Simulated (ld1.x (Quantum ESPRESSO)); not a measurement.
# Building the PAW potential for cerium (Ce) (PBE, fully relativistic).

ld1.x (Quantum ESPRESSO) 7.5 was run on this input:

```
&input
   title='Ce', zed=58., rel=2, dft='PBE', iswitch=3,
   config='[Xe] 4f1 5d1 6s1 6p0', rel_dist='average',
   nld=7, rlderiv=2.90, eminld=-5.0, emaxld=5.0, deld=0.02
 /
 &inputp
   pseudotype=3, lpaw=.true., tm=.true., lloc=-1, rcloc=1.75,
   nlcc=.true., new_core_ps=.true., rcore=0.55,
   which_augfun='PSQ', rmatch_augfun=0.60,
   file_pseudopw='Ce.UPF', file_wfcaegen='ae.wfc', file_wfcncgen='nc.wfc', file_beta='beta', file_chi='chi', file_wfcusgen='us.wfc'
 /
8
5S  1  0   2.00   0.00  1.90  2.25  0.0
6S  2  0   1.00   0.00  1.90  2.25  0.0
5P  2  1   6.00   0.00  2.25  2.65  0.0
6P  3  1   0.00   0.00  2.25  2.65  0.0
5D  3  2   1.00   0.00  2.15  2.65  0.0
5D  3  2   0.00   0.20  2.15  2.65  0.0
4F  4  3   1.00   0.00  0.75  0.90  0.0
4F  4  3   0.00   0.45  0.75  0.90  0.0
 &test
   configts(1)='4f1 5s2 5p6 5d1 6s1 6p0'
 /
```

Command:

```bash
ld1.x < Ce.in > Ce.out
```

Resulting log (shortened: banner, matrices, multipoles, cross overlaps and the repeated all-electron block are left out):

```
[... start of the log left out ...]
     Speed at rcutus      0.229 a.u.,  v/c =  0.001668,  (v/c)^2 =  0.00000278

     Wfc 5D LC norm =  0.99993102 SC norm =  0.00006891 missing  0.00000007
     Speed at rcutus      0.648 a.u.,  v/c =  0.004732,  (v/c)^2 =  0.00002239

     Wfc 5D LC norm =  0.99993343 SC norm =  0.00006148 missing  0.00000509
     Speed at rcutus      0.654 a.u.,  v/c =  0.004772,  (v/c)^2 =  0.00002278

     Wfc 4F LC norm =  0.99965696 SC norm =  0.00034304 missing  0.00000000
     Speed at rcutus      3.671 a.u.,  v/c =  0.026788,  (v/c)^2 =  0.00071761

     Wfc 4F LC norm =  0.99966205 SC norm =  0.00033750 missing  0.00000045
     Speed at rcutus      3.665 a.u.,  v/c =  0.026743,  (v/c)^2 =  0.00071519
      Wfc-us  5S rcutus= 2.258  Estimated cut-off energy=    10.64 Ry
      Wfc-us  6S rcutus= 2.258  Estimated cut-off energy=    21.03 Ry
      Wfc-us  5P rcutus= 2.624  Estimated cut-off energy=    12.42 Ry
      Wfc-us  5P rcutus= 2.624  Estimated cut-off energy=    12.30 Ry
      Wfc-us  6P rcutus= 2.624  Estimated cut-off energy=    22.93 Ry
      Wfc-us  6P rcutus= 2.624  Estimated cut-off energy=    22.39 Ry
      Wfc-us  5D rcutus= 2.624  Estimated cut-off energy=    16.53 Ry
      Wfc-us  5D rcutus= 2.624  Estimated cut-off energy=    16.50 Ry
      Wfc-us  5D rcutus= 2.624  Estimated cut-off energy=    19.89 Ry
      Wfc-us  5D rcutus= 2.624  Estimated cut-off energy=    19.59 Ry
      Wfc-us  4F rcutus= 0.895  Estimated cut-off energy=   192.25 Ry
      Wfc-us  4F rcutus= 0.895  Estimated cut-off energy=   192.17 Ry
      Wfc-us  4F rcutus= 0.895  Estimated cut-off energy=   196.49 Ry
      Wfc-us  4F rcutus= 0.895  Estimated cut-off energy=   196.27 Ry

     Required augmentation: PSQ   radius:    0.600000

 %%%%%%%%%%%%%%%%%%%%%%%%%%%%%%%%%%%%%%%%%%%%%%%%%%%%%%%%%%%%%%%%%%%%%%%%%%%%%%
     Error in routine find_q (1):
     too many iterations
 %%%%%%%%%%%%%%%%%%%%%%%%%%%%%%%%%%%%%%%%%%%%%%%%%%%%%%%%%%%%%%%%%%%%%%%%%%%%%%

     stopping ...
```

The run stopped because no Bessel wave vectors were found for the pseudised augmentation function at its matching radius.

The run took about 1.1 s on one core of a shared server CPU.
